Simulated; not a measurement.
The numbers below are computed, except where a source is named.
All-electron atom: Rn+ in [Hg] 6p5. Level of theory: scalar-relativistic Kohn-Sham, PBE, spin-polarised, spherical densities, finite nucleus; open shells are filled with parallel spins first (spin-orbit coupling, left out, can overturn this in heavy ions); Fermi nuclear charge, rms radius 5.6915 fm (a radial shooting solver on a logarithmic mesh with Libxc functionals).

X-ray form factor f0, the Fourier transform of the density (f0(0) = 85):

| sin(theta)/lambda (1/angstrom) | f0 (electrons) |
|---|---|
| 0.05 | 83.843 |
| 0.1 | 80.771 |
| 0.15 | 76.664 |
| 0.2 | 72.324 |
| 0.25 | 68.185 |
| 0.3 | 64.373 |
| 0.4 | 57.609 |
| 0.5 | 51.725 |
| 0.6 | 46.613 |
| 0.8 | 38.481 |
| 1 | 32.334 |
| 1.25 | 26.275 |
| 1.5 | 21.628 |
| 2 | 16.058 |

Cost: the calculation behind this took 0.31 s on one thread (processor not recorded).
